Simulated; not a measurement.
B3LYP has the VWN-RPA correlation part, as in Gaussian. 

Species: adamantane-like cage (HSi)3(2,2,2-trifluoroethylSi)O6 (charge 0, multiplicity 1).

Level of theory: B3LYP-D3(BJ)/def2-SVP.

Input:
```yaml
crystal:
  periodic: [false, false, false]
  atoms:
    - { symbol: Si, position_ang: [0.092796, 0.437891, 0.237104] }
    - { symbol: Si, position_ang: [0.088476, -1.587154, -1.777869] }
    - { symbol: Si, position_ang: [-1.867889, 0.50169, -1.841567] }
    - { symbol: Si, position_ang: [-1.994146, -1.514551, 0.184599] }
    - { symbol: O, position_ang: [0.963974, -0.59884, -0.744207] }
    - { symbol: O, position_ang: [-0.859205, 1.348617, -0.800835] }
    - { symbol: O, position_ang: [-0.979159, -0.529083, 1.086124] }
    - { symbol: O, position_ang: [-2.804436, -0.476349, -0.853776] }
    - { symbol: O, position_ang: [-0.980896, -2.422598, -0.793638] }
    - { symbol: O, position_ang: [-0.862923, -0.543012, -2.682313] }
    - { symbol: H, position_ang: [0.929631, -2.46121, -2.596175] }
    - { symbol: H, position_ang: [-2.658331, 1.373575, -2.711921] }
    - { symbol: H, position_ang: [-2.89085, -2.327833, 1.006997] }
    - { symbol: C, position_ang: [1.125917, 1.526598, 1.329353] }
    - { symbol: C, position_ang: [2.392861, 0.903473, 1.866521] }
    - { symbol: F, position_ang: [3.287278, 0.680389, 0.891799] }
    - { symbol: F, position_ang: [2.982986, 1.697315, 2.777152] }
    - { symbol: F, position_ang: [2.143656, -0.275766, 2.467956] }
    - { symbol: H, position_ang: [0.499059, 1.829063, 2.182638] }
    - { symbol: H, position_ang: [1.391003, 2.437886, 0.772157] }
basis:
  gaussian: { orbitals: def2-svp }
hamiltonian:
  xc: b3lyp
  dispersion: d3bj
output:
  orbitals: { seedname: orb }
  forces: true
magnetization:
  spin_polarized: false
```

Output:

```
Functional definition: B3LYP
2357 factors; integrals over basis functions are off by at most 1.1e-3 eV
mean field evaluation 1: about -54063.3110 eV, gradient 1.2e2 eV
mean field evaluation 2: about -54033.8379 eV, gradient 1.8e2 eV
mean field evaluation 4: about -54088.0181 eV, gradient 5.0e0 eV
mean field evaluation 8: about -54088.2746 eV, gradient 6.6e-1 eV
mean field evaluation 16: about -54088.2753 eV, gradient 6.2e-5 eV
mean field -54088.27527438 eV, -1987.7074539836 hartree, gradient 6.5e-5 eV, S^2 0.000000; 0 other end points of the search recorded, 0 dependent functions left out
reference -54088.27561182 eV, -1987.7074663842 hartree; 74, 74 occupied and 177, 177 virtual orbitals, 2357 factors
Total energy: -54089.73065734 eV, -1987.7609383208 hartree
Atom 0 at     0.092796     0.437891     0.237104 Å, force    -0.000610     0.002654     0.001515 eV/Å
Atom 1 at     0.088476    -1.587154    -1.777869 Å, force    -0.001042     0.000549     0.000017 eV/Å
Atom 2 at    -1.867889     0.501690    -1.841567 Å, force     0.000610     0.001358     0.000497 eV/Å
Atom 3 at    -1.994146    -1.514551     0.184599 Å, force    -0.000256     0.000969    -0.000345 eV/Å
Atom 4 at     0.963974    -0.598840    -0.744207 Å, force     0.000216    -0.000567     0.000431 eV/Å
Atom 5 at    -0.859205     1.348617    -0.800835 Å, force    -0.000241    -0.001641    -0.000629 eV/Å
Atom 6 at    -0.979159    -0.529083     1.086124 Å, force     0.000189    -0.001839    -0.000687 eV/Å
Atom 7 at    -2.804436    -0.476349    -0.853776 Å, force     0.000244    -0.000671     0.000530 eV/Å
Atom 8 at    -0.980896    -2.422598    -0.793638 Å, force     0.000391    -0.000352    -0.000466 eV/Å
Atom 9 at    -0.862923    -0.543012    -2.682313 Å, force     0.000069    -0.000335     0.000244 eV/Å
Atom 10 at     0.929631    -2.461210    -2.596175 Å, force    -0.000017    -0.000003     0.000151 eV/Å
Atom 11 at    -2.658331     1.373575    -2.711921 Å, force     0.000135    -0.000160     0.000001 eV/Å
Atom 12 at    -2.890850    -2.327833     1.006997 Å, force    -0.000011     0.000300    -0.000014 eV/Å
Atom 13 at     1.125917     1.526598     1.329353 Å, force     0.001475     0.000264     0.000698 eV/Å
Atom 14 at     2.392861     0.903473     1.866521 Å, force     0.005493    -0.001596    -0.001337 eV/Å
Atom 15 at     3.287278     0.680389     0.891799 Å, force    -0.006589     0.001557     0.004224 eV/Å
Atom 16 at     2.982986     1.697315     2.777152 Å, force    -0.001296    -0.000372    -0.000105 eV/Å
Atom 17 at     2.143656    -0.275766     2.467956 Å, force    -0.000634     0.004179    -0.003405 eV/Å
Atom 18 at     0.499059     1.829063     2.182638 Å, force     0.001939    -0.000827    -0.002926 eV/Å
Atom 19 at     1.391003     2.437886     0.772157 Å, force    -0.000065    -0.003467     0.001604 eV/Å
Dipole moment:    -0.306099     0.188612    -0.117849 e Å
```
